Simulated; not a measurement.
Results of a calculation; reference values are marked as such.
Species: Cf LIX. Configuration: [Kr] 4d4.

Level of theory: scalar-relativistic Kohn-Sham, r2SCAN, spin-polarised, spherical densities, finite nucleus; open shells are filled with parallel spins first (spin-orbit coupling, left out, can overturn this in heavy ions); meta-GGA in the generalised Kohn-Sham scheme; Fermi nuclear charge, rms radius 5.84 fm (estimated from 0.836 A^(1/3) + 0.57 fm) (a radial shooting solver on a logarithmic mesh with Libxc functionals).

Energy parts (eV):
part                       energy
total                  -823720.45
kinetic                1010200.86
electron-nucleus      -1974594.52
Hartree                 151433.48
exchange-correlation    -10760.26

Orbitals (lengths in bohr, moments of r in powers of bohr; r(max) is where P^2 peaks; r(90%) holds 90 % of the orbital's charge):
| orbital | occ. | eigenvalue (eV) | <r^4> | r(90%) | r(max) |
|---|---|---|---|---|---|
| 1s up | 1 | -138899.0 | 1.390e-07 | 0.0231 | 0.007210 |
| 1s down | 1 | -138898.9 | 1.390e-07 | 0.0231 | 0.007210 |
| 2s up | 1 | -29295.38 | 0.00001835 | 0.0814 | 0.04368 |
| 2s down | 1 | -29285.53 | 0.00001834 | 0.0814 | 0.04367 |
| 2p up | 3 | -24378.57 | 0.00001787 | 0.0808 | 0.03805 |
| 2p down | 3 | -24370.07 | 0.00001786 | 0.0808 | 0.03804 |
| 3s up | 1 | -9876.155 | 0.0006140 | 0.195 | 0.1235 |
| 3s down | 1 | -9873.528 | 0.0006126 | 0.195 | 0.1235 |
| 3p up | 3 | -8514.908 | 0.0007546 | 0.206 | 0.1276 |
| 3p down | 3 | -8511.575 | 0.0007519 | 0.206 | 0.1276 |
| 3d up | 5 | -7476.647 | 0.0005724 | 0.193 | 0.1044 |
| 3d down | 5 | -7469.370 | 0.0005711 | 0.193 | 0.1045 |
| 4s up | 1 | -4589.736 | 0.009058 | 0.379 | 0.2636 |
| 4s down | 1 | -4566.993 | 0.009088 | 0.380 | 0.2635 |
| 4p up | 3 | -4093.737 | 0.01156 | 0.404 | 0.2795 |
| 4p down | 3 | -4071.470 | 0.01162 | 0.404 | 0.2796 |
| 4d up | 4 | -3677.463 | 0.01190 | 0.409 | 0.2749 |
| 4d down | 0 | -3654.820 | 0.01195 | 0.409 | 0.2749 |

The highest occupied level is 4d up at -3677.5 eV. The electron density at the nucleus is 1.149e+07 e/bohr^3 (large components only). Summed over all electrons, <r^2> = 1.449 bohr^2, which gives a Langevin (diamagnetic) susceptibility term of -1.15 x 10^-6 cm^3/mol. Spin moment in Bohr magnetons: 4. The density falls to 0.001 e/bohr^3 at r = 0.78 bohr. The spin density at the nucleus is -163.1 e/bohr^3 (1s -15.0, 2s -346.0, 3s 152.4, 4s 45.5).

Timing: the run behind this took 0.21 s of wall time on one thread (processor not recorded).
